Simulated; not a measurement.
`N[SiH2][CH2][GaH2]` + `[OH][AlH][CH2][SeH]` → `N[SiH2]C[SeH]` + `[OH][AlH][CH2][GaH2]`  (redistribution)

Gas-phase electronic energies from the program, PBE0-D4/def2-TZVP geometries. CCSD(T)/CBS adds triple-zeta CCSD(T) − MP2 to the extrapolated MP2 energy (def2 sets, frozen cores). DFT in def2-TZVPP. For Ga, Se outer-core shells are correlated without core-valence functions, which leaves a few kJ/mol of doubt a bond. Scalar relativity is left out up to krypton. Each species was taken in one conformer, which may not be the lowest. Close contacts that the SMILES don't draw, and that count in the energies: Se···Al 2.72 Å in `[OH][AlH][CH2][SeH]`; Ga···O 2.25 Å in `[OH][AlH][CH2][GaH2]`.

```csv
level,ΔE (kJ/mol)
r2SCAN-D4,-19.0
ωB97M-V,-23.4
PBE0,-16.2
MP2/def2-TZVPP,-22.7
```

(1) What does CCSD(T)/CBS give? (Best estimate.)

Largest T1 diagnostic among the species: 0.013.

Results:

(1) Computed: -19.9 kJ/mol. The listed levels differ from it by 0.9, -3.5, 3.7, -2.8 kJ/mol.

The D4 term adds −4.8 kJ/mol with B3LYP and −2.3 kJ/mol with PBE0; it sums over pairs of atoms, weighted by their polarisabilities, and B3LYP, whose exchange is more repulsive, gets the larger term. In def2-TZVPP, CCSD(T) changes the Hartree–Fock value by −8.5 kJ/mol (the triples alone add −0.9 kJ/mol) and MP2 changes it by −8.9 kJ/mol.

CCSD(T)/CBS has its own doubt, a few kJ/mol and more with outer-core shells, so smaller differences from it don't rank the levels.

B3LYP here is the variant with VWN-RPA as its local correlation; programs differ in this.

Wall times of runs on species here (9 to 12 atoms): PBE0-D4/def2-TZVPP single point (4 runs), 2.5 to 3.6 s each; B97M-V/def2-TZVPP single point (3 runs), 8.5 to 9.5 s each; PBE0-D4/def2-TZVP relaxation (4 runs), 23 s to 3.5 min each; CCSD(T)/def2-TZVPP single point (4 runs), 2.1 to 3.3 min each. They ran on 4 threads of Arm Neoverse V1 or Arm Neoverse V2 (where recorded). Some hosts were shared, and the program was a development build.
